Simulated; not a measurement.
Seven cases of atomisation energy with Al to Br (electronic energies, kcal/mol); geometries: B3LYP-D3(BJ)/def2-TZVP. The cases were drawn at random from those of this class that have a high level and all functionals, leaving out states under which another spin lies or may lie. Left out are anions, K, Ca, elements past Kr, ionisation of Li, Na and Mg, pi-pi* triplets of linear molecules and other triplets made from a closed-shell parent. Runs that doubt their state, and full CI more than 15 mEh from coupled cluster, are set aside; a case stays where another high level and all functionals remain. AFQMC serves as high level only in triple zeta or larger, with a steady walk, a bar under 0.8 kcal/mol and agreement with other high levels or trials where they ran; where none ran, an unstable determinant or (outside 3d species) a high T1 diagnostic also bars it, so strongly correlated cases are thinned. No case was kept or dropped by the size of a functional's miss. High levels with a bar over 0.5 kcal/mol are left out too, and the seventh case lies inside the range of the six. Affinities count positive where energy is released, gaps as the second state minus the first. PBE0 is by the program in def2-TZVPD. High levels: P = CCSD(T)/CBS(cc-pV(Q+d)Z,cc-pV(5+d)Z) + [CCSDT(Q) - CCSD(T)]/cc-pV(T+d)Z + core + X2C; Q = CCSD(T)/CBS(cc-pV(T+d)Z,cc-pV(Q+d)Z) + [CCSDT(Q) - CCSD(T)]/cc-pV(D+d)Z + core + X2C; R = CCSD(T)/CBS(cc-pV(T+d)Z,cc-pV(Q+d)Z) + [CCSDT(Q) - CCSD(T)]/cc-pV(T+d)Z + core + X2C; S = CCSD(T)/CBS(cc-pVQZ,cc-pV5Z) + [CCSDT(Q) - CCSD(T)]/cc-pVDZ; T = CCSD(T)/CBS(cc-pVQZ,cc-pV5Z) + [CCSDT(Q) - CCSD(T)]/cc-pVQZ + [CCSDTQ - CCSDT(Q)]/cc-pVDZ; U = CCSD(T)/CBS(cc-pVTZ,cc-pVQZ) + [CCSDT(Q) - CCSD(T)]/cc-pVDZ. Open shells are spin-unrestricted; no spin-orbit coupling. Correlated methods leave the cores frozen (noble-gas shells, and filled d and f shells in the p block). Rows without X2C or -DK are non-relativistic. CBS(X,Y): correlation extrapolated as X^-3, Hartree-Fock from the larger set (Q,5: extrapolated as (X+1)exp(-9√X)). A bracket is a step between two methods taken in the basis named. Functionals run without relativity, which enters their misses. 'core' is core correlation in cc-pwCVTZ (1s frozen past Ne), 'X2C' scalar relativity in cc-pVTZ-DK, both at CCSD(T). For partners of very few electrons the exact lower level stands in for a higher one. Spin-orbit terms, left out, reach several kcal/mol for Br and I, and more for heavier atoms. The UHF reference of CH3Si ([CH]=[SiH2], doublet) is spin-contaminated (<S^2> up to 0.40 over the pure value in the sets run).

```
case                                                     PBE0  level  high level
------------------------------------------------------  -----  -----  ----------
CH3F3Si (trifluoro(methyl)silane, SMILES C[Si](F)(F)F)  804.1      Q       822.6
CBr2F2 (SMILES FC(Br)(F)Br)                             367.2      U       363.5
CHBr2F (dibromo(fluoro)methane, SMILES FC(Br)Br)        355.1      S       352.6
SF2 (SMILES FSF)                                        172.9      P       177.0
Ge2 (SMILES [Ge]=[Ge], triplet)                          68.8      T        66.1
CH3Si (SMILES [CH]=[SiH2], doublet)                     344.1      R       347.0
H4BPO2 (phosphanylboronic acid, SMILES OB(O)P)          706.1      Q    withheld
```

### Question
Fit a straight line from PBE0 to the high level over the first six rows by least squares, predict the seventh, and compare with the calculation.

### Answer
Means: PBE0 352.03, high level 354.80. Sxx = 316977, Sxy = 325283, slope 1.0262, intercept -6.46 kcal/mol; residual standard deviation 5.7 kcal/mol. Seventh row: 1.0262·(706.1) -6.46 = 718.1 kcal/mol. The calculation gave 714.6 kcal/mol: the line differs from it by +3.5, PBE0 itself by -8.5.
